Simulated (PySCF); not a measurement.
Choosing a molecule for a target property.

All species are isolated and taken at one optimised geometry, non-relativistic unless stated. Electronic properties by PySCF.

Dipoles, sizes and rotational constants follow the conformer. The torsions of the flexible species, by atom-mapped SMILES:
- `[OH:1][c:2]1[cH:3][s:4][cH:5][cH:6][c:7]1=[S:8]`: H–O1–C2–C3 180°
- `[SH:1][SH:2]`: H–S1–S2–H 96°
- `[CH3:1][C:2](=[O:3])[P@:4]1(=[O:5])[C:6]([CH3:7])=[C:8]1[F:9]`: C1–C2–P4–O5 -2°
- `[F:1][C:2]1=[CH:3][C@@H:4]2[C:5]([CH:6]([F:7])[F:8])=[CH:9][C@H:10]12`: C4–C5–C6–F7 58°
- `[Cl:1][C:2]([Cl:3])([Cl:4])[C:5]1=[CH:6][SiH2:7][CH:8]=[CH:9]1`: Cl1–C2–C5–C6 121°

The conformers of `N#C[SiH]1[SiH2][SiH2][SiH2][SiH2]1` aren't listed.

Problem. Wanted: dipole moment below 2.4 D (PBE0/def2-SVPD) and HOMO–LUMO gap below 6 eV (PBE0/def2-SVPD), at GFN2-xTB geometries. Which candidate meets both?
A. `CC1[P@@](C(C)=O)(C=1F)=O` (C5H6FO2P)
B. `[SiH3][C@@H]1C=C(Cl)SC1` (C4H7ClSSi)
C. `c1(=S)ccscc1O` (C5H4OS2)
D. `SS` (H2S2)

Solution. A. Computed values:
| species | dipole moment | HOMO–LUMO gap |
| --- | --- | --- |
| SS (H2S2) | 1.16 D | 6.35 eV |
| CC1[P@@](C(C)=O)(C=1F)=O (C5H6FO2P) | 2.20 D | 5.45 eV |
| [SiH3][C@@H]1C=C(Cl)SC1 (C4H7ClSSi) | 2.61 D | 5.73 eV |
| c1(=S)ccscc1O (C5H4OS2) | 4.10 D | 3.84 eV |

Problem. Wanted: HOMO energy between -7.5 eV and -6.3 eV (PBE0/def2-SVPD) and static isotropic polarisability above 120 au (PBE0/def2-SVPD), at GFN2-xTB geometries. Which candidate meets both?
A. `FC1=C[C@@H]2C(C(F)F)=C[C@H]12` (C7H5F3)
B. `SS` (H2S2)
C. `ClC(Cl)(Cl)C1=C[SiH2]C=C1` (C5H5Cl3Si)
D. `Oc1csccc1=S` (C5H4OS2)
E. `N#C[SiH]1[SiH2][SiH2][SiH2][SiH2]1` (CH9NSi5)
F. `[SiH3][C@@H]1C=C(Cl)SC1` (C4H7ClSSi)

Solution. C. Computed values:
```csv
species,HOMO energy,static isotropic polarisability
N#C[SiH]1[SiH2][SiH2][SiH2][SiH2]1 (CH9NSi5),-8.18 eV,158.8 au
SS (H2S2),-7.53 eV,43.5 au
FC1=C[C@@H]2C(C(F)F)=C[C@H]12 (C7H5F3),-7.40 eV,75.0 au
ClC(Cl)(Cl)C1=C[SiH2]C=C1 (C5H5Cl3Si),-7.29 eV,123.8 au
Oc1csccc1=S (C5H4OS2),-6.49 eV,113.4 au
[SiH3][C@@H]1C=C(Cl)SC1 (C4H7ClSSi),-6.09 eV,106.2 au
```

Problem. Wanted: lowest triplet excitation (Tamm–Dancoff) between 2.3 eV and 3.6 eV (TDA PBE0/def2-SVPD) and electronic spatial extent ⟨r²⟩ about the centre of nuclear charge below 2000 bohr² (PBE0/def2-SVPD), at GFN2-xTB geometries. Which candidate meets both?
A. `SS` (H2S2)
B. `ClC(Cl)(Cl)C1=C[SiH2]C=C1` (C5H5Cl3Si)
C. `OC1=CSC=CC1=S` (C5H4OS2)
D. `[SiH3][C@@H]1C=C(Cl)SC1` (C4H7ClSSi)
E. `FC(F)C1=C[C@@H]2C(F)=C[C@H]12` (C7H5F3)

Solution. D. Computed values:
| species | lowest triplet excitation (Tamm–Dancoff) | electronic spatial extent ⟨r²⟩ about the centre of nuclear charge |
| --- | --- | --- |
| OC1=CSC=CC1=S (C5H4OS2) | 1.94 eV | 1289 bohr² |
| ClC(Cl)(Cl)C1=C[SiH2]C=C1 (C5H5Cl3Si) | 2.71 eV | 2189 bohr² |
| [SiH3][C@@H]1C=C(Cl)SC1 (C4H7ClSSi) | 3.42 eV | 1445 bohr² |
| FC(F)C1=C[C@@H]2C(F)=C[C@H]12 (C7H5F3) | 3.82 eV | 1480 bohr² |
| SS (H2S2) | 4.04 eV | 202 bohr² |

Run times: 7 timed runs behind this (TDDFT PBE0/def2-SVPD; inputs of 4 to 16 atoms) took 2.2 s to 2.5 min of wall time each (median 69 s), on one thread of Arm Neoverse V1 or Intel Xeon 6975P-C (where recorded). Some hosts were shared, so the times are rough.
